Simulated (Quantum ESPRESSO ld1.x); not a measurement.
Species: Cm3+. Configuration: [Rn] 5f7 (the NIST ground configuration). Method: scalar-relativistic Kohn-Sham, LDA (Slater exchange, Perdew-Zunger correlation), spin-polarised, spherical densities, point nucleus; open shells are filled with parallel spins first; computed with ld1.x of Quantum ESPRESSO 7.5.

Normalised radial functions P(r) = r R(r), r in bohr:

```
   r/bohr * 5d down (the largest magnitude, 1.13, reaches the edge; | marks zero)
0.0009602                             *
 0.001515                             *
  0.00239                             *
 0.003771                             *
 0.005998                             *
 0.009463                             *
  0.01493                             |*
  0.02356                             | *
  0.03717                             |     *
  0.05864                             |          *
  0.09252                             |           *
    0.146                             *
   0.2303            *                |
   0.3634                       *     |
   0.5733                             |                        *
   0.9118                             |                          *
    1.439                             |        *
     2.27                             |*
    3.581                             *
     5.65                             *
```

5d down: eigenvalue -142.69 eV, 2 radial nodes at r = 0.147, 0.398 bohr, <r> = 0.804 bohr, 90 % of the charge inside 1.17 bohr.

Time and hardware: the run behind this needed 3 s (wall time) on one thread (processor not recorded).
